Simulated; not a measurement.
Harmonic frequencies (cm⁻¹) at PBE0-D4/def2-TZVP from the program: 29, 42, 47, 103, 119, 125, 142, 147, 155, 193, 234, 367, 439, 452, 454, 484, 494, 531, 534, 622, 631, 730, 732, 955, 956, 981, 1049, 1179, 1424, 1425, 1545, 1548, 2209, 2212, 2217, 3013, 3094, 3095, 3559, 3564, 3650, 3654.

Each molecule was computed in one conformer, which needn't be the lowest.

(1) Which molecule is it?
A. `[OH][Hf]([OH])([OH])[SH]`
B. `C[O][Hf]([OH])([OH])[SeH]`
C. `[CH3][Hf]([NH2])([NH2])[O][SiH3]`
D. `[NH2][Hf]([F])([Cl])[Br]`

## Answers

(1) C.

Wall-clock times of runs on species here: PBE0-D4/def2-TZVP vibrational analysis (4 runs), 1.7 to 2.4 min each. They ran on 2 to 4 threads of various AMD EPYC and Arm Neoverse processors (where recorded), plus one NVIDIA H100 GPU for 2 of the runs. Some shared hosts and GPUs; development build.
